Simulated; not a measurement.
`O[SiH](O)[GeH3]` + `CN[SiH2]F` → `C[N]([GeH3])[SiH2]F` + `O[SiH2]O`  (cleavage of the Ge–Si bond)

Gas-phase electronic energies from the program, PBE0-D4/def2-TZVP geometries. CBS: MP2 limit from def2 TZ/QZ plus the TZ coupled-cluster correction, frozen cores. DFT in def2-TZVPP. B3LYP here is the variant with VWN-RPA as its local correlation; programs differ in this. For Ge outer-core shells are correlated without core-valence functions, which leaves a few kJ/mol of doubt a bond. Scalar relativity is left out up to krypton. One conformer a species, not always the lowest.

```csv
level,ΔE (kJ/mol)
BHLYP-D4,-7.4
B3LYP,4.9
```

What does CCSD(T)/CBS give? (An estimate is asked.)

Computed: -7.4 kJ/mol. The listed levels differ from it by 0.0, 12.3 kJ/mol.

Largest T1 diagnostic among the species: 0.012.

From BLYP to BHLYP (50 % exact exchange), in def2-TZVPP and without D4, ΔE moves by −13.0 kJ/mol. The D4 term adds −5.2 kJ/mol with B3LYP and −2.8 kJ/mol with PBE0; it sums over pairs of atoms, weighted by their polarisabilities, and B3LYP, whose exchange is more repulsive, gets the larger term. At CCSD(T), def2-SVP lies −10.8 kJ/mol from the extrapolated value and def2-TZVPP −4.9 kJ/mol.

CCSD(T)/CBS has its own doubt, a few kJ/mol and more with outer-core shells, so smaller differences from it don't rank the levels.

Wall times of runs on species here: PBE0-D4/def2-TZVP vibrational analysis (4 runs), 27 s to 3.2 min each. They ran on 2 to 4 threads of AMD EPYC 7R13 or Arm Neoverse V1 (where recorded), plus one NVIDIA H100 GPU for one of the runs. Some shared hosts and GPUs; development build.
